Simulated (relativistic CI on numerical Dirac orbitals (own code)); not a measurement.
Method of calculation: Dirac-Coulomb-Breit CI, orbitals from a KLI potential per configuration, a model potential for QED, unscaled Slater integrals (own radial code, finite nucleus).

Configurations in the expansion (outside the closed core [Ar] 3d10): 4s2.4p6.4d6, 4s2.4p6.4d5.4f, 4s2.4p5.4d7, 4s2.4p5.4d6.4f, 4s.4p6.4d7, 4s.4p6.4d6.4f, 4s2.4p6.4d5.5s, 4s2.4p6.4d4.4f.5s, 4s2.4p6.4d5.5d, 4s.4p6.4d6.5s, 4s2.4p6.4d5.6s, 4p6.4d8, 4p5.4d9, 4p5.4d8.4f, 4s2.4p6.4d4.5s2, 4s2.4p6.4d3.4f.5s2, 4s2.4p5.4d4.4f.5s2, 4s.4p6.4d4.4f.5s2. Double excitations out of closed p, d and f shells are left out; levels of such configurations are missing from the list, as are those of other unlisted configurations, and high levels can miss mixing partners.

At this charge energies of transitions that change n are usually good to better than 1 %, and those within a shell (Δn = 0) to a few per cent.

Outline of the computed level scheme of Pa L. Lowest level of each configuration: 4s2.4p6.4d6 3F_4 at 0.000 eV; 4s2.4p6.4d5.4f 3H°_4 at 272.517 eV; 4s2.4p5.4d7 5G°_6 at 281.612 eV.

Some strong electric-dipole decays among the lowest 45 levels: 4s2.4p5.4d7 3P°_2 → 4s2.4p6.4d6 3P_2 (1.6e+10 s⁻¹); 4s2.4p5.4d7 3G°_5 → 4s2.4p6.4d6 3F_4 (1.3e+10 s⁻¹); 4s2.4p5.4d7 3D°_3 → 4s2.4p6.4d6 3P_2 (8.5e+09 s⁻¹); 4s2.4p5.4d7 3G°_5 → 4s2.4p6.4d6 5D_4 (6.0e+09 s⁻¹); 4s2.4p5.4d7 3D°_3 → 4s2.4p6.4d6 5D_3 (4.8e+09 s⁻¹).

LS names give the leading component of a level, which can be under half, so a name can repeat, a term be missing and a line seem to break the LS rules.

Run time: the calculation behind this took 9.3 s on one thread of Intel Xeon 6975P-C (Granite Rapids). The host was shared with other jobs, which can slow a run.
